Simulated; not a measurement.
Results of a calculation; reference values are marked as such.
Problem. Ionisation ladder of nobelium, from No to No10+. Each ion is in the ground configuration listed by NIST, and IE = E(next ion) - E(this ion). Level of theory: Dirac Kohn-Sham, BLYP, spin-unpolarised, spherical densities, point nucleus; open shells fill j = l - 1/2 first (a radial shooting solver on a logarithmic mesh with Libxc functionals).

| species | configuration | IE, Delta-SCF (eV) | -e(HOMO) (eV) | HOMO |
|---|---|---|---|---|
| No | [Rn] 5f14 7s2 | 6.919 | 4.083 | 7s1/2 |
| No+ | [Rn] 5f14 7s1 | 13.114 | 9.897 | 7s1/2 |
| No2+ | [Rn] 5f14 | 27.085 | 19.504 | 5f7/2 |
| No3+ | [Rn] 5f13 | ? | 34.963 | 5f7/2 |
| No4+ | [Rn] 5f12 | 61.066 | 51.998 | 5f7/2 |
| No5+ | [Rn] 5f11 | ? | 70.336 | 5f7/2 |
| No6+ | [Rn] 5f10 | ? | 89.810 | 5f7/2 |
| No7+ | [Rn] 5f9 | 120.95 | 110.31 | 5f7/2 |
| No8+ | [Rn] 5f8 | ? | 131.02 | 6p3/2 |
| No9+ | [Rn] 5f7 | 165.53 | 149.17 | 6p3/2 |
| No10+ | [Rn] 5f6 | 192.54 | 167.90 | 6p3/2 |

Estimate the withheld Delta-SCF values.

Solution. No3+: 43.363 eV (NIST 41.5); No5+: 79.984 eV (NIST 74); No6+: 99.977 eV (NIST 97); No8+: 142.82 eV (NIST 140).

Beside tabulated values, note that spin-unpolarised runs miss the spin-polarisation part of the exchange energy of open shells.

Run times: 12 timed runs behind this needed 0.22 to 3.9 s of wall time each (median 0.23 s), on one thread (processor not recorded).
